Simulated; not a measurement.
The input:
Input:
```yaml
crystal:
  periodic: [false, false, false]
  atoms:
    - {symbol: Si, position_ang: [-0.24845443, -0.32714290, 0.45770159]}
    - {symbol: H, position_ang: [-0.88585188, -1.16646728, -0.57945722]}
    - {symbol: F, position_ang: [0.48491266, 0.63849643, -0.64759612]}
basis:
  gaussian:
    orbitals: 6-31+G_.json
magnetization: {spin_polarized: false}
correlation: {method: mp2}
```
The basis file holds 6-31+G* in the JSON format of the Basis Set Exchange.

**Question.** What total energy does MP2/6-31+G* run with an electronic-structure code give?

**Answer.** -389.1898 Eh

**Question.** What is the computed number of basis functions (MP2/6-31+G*)?

**Answer.** 44

**Question.** Give the MP2 correlation energy at the level MP2/6-31+G*.

**Answer.** -0.2505 Eh
